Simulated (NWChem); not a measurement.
BNH₄OCl₂; SMILES of its parts N.B(O)(Cl)Cl

```xyz
9

B     -0.3115     0.0002     0.1645
Cl     0.7920     1.4882    -0.0203
Cl     0.6711    -1.5784     0.0774
O     -1.2644     0.0698     1.1806
H     -0.8576     0.0714     2.0513
N     -1.2002    -0.0069    -1.1876
H     -1.8252    -0.8163    -1.1785
H     -0.5976    -0.0579    -2.0101
H     -1.7565     0.8501    -1.2321
```
Atoms are numbered in this order, from 1.

Results from NWChem. Pople sets run with spherical d functions. Geometry: optimised at PBE0/def2-SVP. Atomic charges in e: unrestrained fits to the electrostatic potential beside Mulliken populations; buried atoms are poorly determined by the fit.

For level B3LYP/def2-SVP:

```
Item         Value
-----------  -----
ESP B1        0.47
Mulliken B1  -0.04
ESP O4       -0.68
Mulliken O4  -0.17
ESP N6       -0.23
Mulliken N6   0.05
```

Estimate the same quantities for level Hartree-Fock/6-31G*.


- ESP B1 = 0.80
- Mulliken B1 = 0.62
- ESP O4 = -0.81
- Mulliken O4 = -0.78
- ESP N6 = -0.38
- Mulliken N6 = -0.99
